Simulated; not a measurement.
`F[SiH]([AlH2])[GeH3]` + `[AlH2][Cl]` → `F[SiH]([AlH2])[AlH][Cl]` + GeH₄ at 298.15 K and 1 bar (formal exchange of groups at the Si–Ge bond).

Program: an electronic-structure code. Geometries: PBE0-D4/def2-TZVP. ΔE: electronic, gas phase. CCSD(T)/CBS adds triple-zeta CCSD(T) − MP2 to the extrapolated MP2 energy (def2 sets, frozen cores). This one scheme is used for every species. For Ge outer-core shells are correlated without core-valence functions, which leaves a few kJ/mol of doubt a bond. Scalar relativity is left out up to krypton. Each species was taken in one conformer, which may not be the lowest. Close contacts that the SMILES don't draw, and that count in the energies: Cl···Al 2.51 Å in `F[SiH]([AlH2])[AlH][Cl]`.

```tsv
species	CCSD(T)/CBS energy (Eh)	H − E (kJ/mol)	S (J/(mol·K))
`F[SiH]([AlH2])[GeH3]`	-2710.63746	152.1	391.6
`[AlH2][Cl]`	-703.04476	49.7	253.3
`F[SiH]([AlH2])[AlH][Cl]`	-1335.18990	116.1	389.1
GeH₄	-2078.49493	88.5	217.3
```

H − E and S are ideal-gas, rigid-rotor, harmonic terms from PBE0-D4/def2-TZVP, for one conformer and one mirror image of each species. 1 Eh = 2625.50 kJ/mol, R = 8.31446 J/(mol·K).

Question: By hand: ΔE, ΔH, ΔS and ΔG.

Answer: ΔE = (-1335.18990) + (-2078.49493) − (-2710.63746) − (-703.04476) = -0.00261 Eh = -6.9 kJ/mol. Δ(H − E) = 116.1 + 88.5 − 152.1 − 49.7 = 2.8, so ΔH = -4.1 kJ/mol. ΔS = 389.1 + 217.3 − 391.6 − 253.3 = -38.5 J/(mol·K). ΔG = -4.1 − 298.15 × (-38.5)/1000 = 7.4 kJ/mol.

Question: By hand: the equilibrium constant, and the temperature at which ΔG would vanish if ΔH and ΔS stayed fixed.

Answer: log₁₀ K = −ΔG/(RT ln 10) = -1.3. ΔG = 0 at ΔH/ΔS = 106 K, though so small a ΔH makes that figure unsure.

TΔS isn't small against ΔH here. A doubt of 5 kJ/mol in ΔE shifts log₁₀ K by 0.9 here. Other conformers and mirror images would add mixing entropy, several J/(mol·K) or more a flexible species. Modes under 60 cm⁻¹, often nearly free rotors, make the harmonic entropy too high. These are equilibria of isolated gas molecules and say nothing of rates. Largest T1 diagnostic: 0.013 (customary marks: 0.02 for closed shells, 0.045 for open ones).

Wall times of runs on species here (4 to 10 atoms): PBE0-D4/def2-TZVP relaxation (4 runs), 1.8 to 49 s each; PBE0-D4/def2-TZVP vibrational analysis (4 runs), 2.9 s to 2.7 min each. They ran on 2 to 4 threads of various Arm Neoverse and Intel Xeon processors (where recorded). Some hosts were shared, so the times are rough. The program was a development build.
